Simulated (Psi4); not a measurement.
Here is a job for Psi4.
```
memory 2 GB

molecule mol {
-1 1
O     1.202222    0.357989    0.020415
C    -0.023925    0.670557   -0.012722
C    -0.969557   -0.665232   -0.009621
H    -0.422319   -1.620473    0.019993
H    -1.637080   -0.621627    0.859365
H    -1.597490   -0.653758   -0.908618
}

set {
  basis sto-3g
  reference rks
  scf_type pk
  puream true
  d_convergence 1e-8
  dft_radial_points 99
  dft_spherical_points 590
}

energy('pbe')
print_variables()
```

Q: Give the total energy at the level PBE/STO-3G (Psi4 1.11).

A: -150.820796 Ha

Q: Give the number of basis functions at the level PBE/STO-3G.

A: 18

Q: What is the nuclear repulsion energy, which the geometry alone fixes?

A: 60.4173 Eh

The anion's highest occupied orbital lies at about +0.37 Ha, largely because STO-3G is too compact for an anion and has no diffuse functions. This level therefore doesn't show whether the extra electron is bound, and the total energy depends strongly on the basis.

Q: Roughly what does it cost on one core?

A: very roughly 12 core-seconds.
